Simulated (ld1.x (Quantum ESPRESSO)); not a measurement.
**Building the PAW potential for Mn (Z = 25) (PBE, scalar-relativistic).**

ld1.x (Quantum ESPRESSO) 7.5 input, shortened:

```
&input
   title='Mn', zed=25., rel=1, dft='PBE', iswitch=3,
   config='[Ar] 3d5 4s1.5 4p0'
 /
 &inputp
   pseudotype=3, lpaw=.true., tm=.true., lloc=-1, rcloc=1.80,
   nlcc=.true., new_core_ps=.true., rcore=0.95,
   which_augfun='PSQ', rmatch_augfun_nc=.true.
 /
6
3S  1  0   2.00   0.00  1.45  1.55  0.0
4S  2  0   1.50   0.00  1.45  1.55  0.0
3P  2  1   6.00   0.00  1.30  1.60  0.0
4P  3  1   0.00   0.00  1.30  1.60  0.0
3D  3  2   5.00   0.00  1.55  1.80  0.0
3D  3  2   0.00   1.35  1.55  1.80  0.0
 &test
   configts(1)='3s2 3p6 3d5 4s1.5 4p0'
 /
```

All-electron outer shells of the reference configuration (PBE, scalar-relativistic, ld1.x):

| shell | level (eV) | outermost node (bohr) | outermost maximum (bohr) |
| --- | --- | --- | --- |
| 2p | -634.06 | – | 0.19 |
| 3s | -89.80 | 0.34 | 0.74 |
| 3p | -58.52 | 0.31 | 0.75 |
| 3d | -10.66 | – | 0.76 |
| 4s | -8.38 | 1.05 | 2.44 |
| 4p | -4.14 | 1.15 | 3.14 |

What the tests gave:

```
Cutoffs needed                            : 40 Ry and 70 Ry (the cutoffs (Ry, on a coarse ladder) from which the occupation-weighted sum of valence levels, in a spherical-Bessel basis at the reference potential, stays within 10 and 1 mRy of its value at 400 Ry)
Ghost test                                : no extra level below or beside the all-electron valence levels (s, p, d, f tested) (spherical-Bessel basis up to 400 Ry, 20 bohr box)
Configuration tests                       : test run stopped at test 4 of 7 (negative rho)
Lowest eigenvalue of the overlap operator : 0.10 (p channel)
Density cutoff estimated by the generator : 255 Ry
```

Generation and tests took about 1.8 s on one core of a shared server CPU.
